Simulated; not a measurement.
The gradient vanishes at this geometry of WF2Cl4 (point group Cs).

```xyz
7

W     -0.0381     0.0000    -0.0510
Cl     1.7339     0.0000     1.4049
Cl    -0.9246     1.5732     1.3517
Cl    -0.9246    -1.5732     1.3517
Cl     1.7004     0.0000    -1.5556
F     -0.7735     1.2078    -1.2508
F     -0.7735    -1.2078    -1.2508
```
Charge 0, spin multiplicity 1.

A frequency calculation with PBE0/def2-TZVP with def2 ECPs, restricted as run follows. What does it show?

First-order saddle, 72i cm⁻¹. Vibrational wavenumbers (cm⁻¹): 72i, 138, 141, 194, 207, 222, 259, 287, 329, 354, 363, 400 (the lowest ones). The lowest imaginary mode moves mainly F7, F6, Cl5, Cl4, Cl3. Stepping along it and relaxing lowers the energy by 15.4 kcal/mol: the bonds are kept, in a shape that is octahedral, trans Cl/Cl, Cl/F, Cl/F (that point against this one: sorted bond angles differing by up to 44°), and the point group is then C2v (minimum). Another start of this set ends 1.30 kcal/mol lower than the final point (octahedral, trans Cl/Cl, Cl/Cl, F/F; that end against this one: sorted bond angles differing by up to 93°; D4h). Spin–orbit coupling is left out, which matters for heavy atoms.
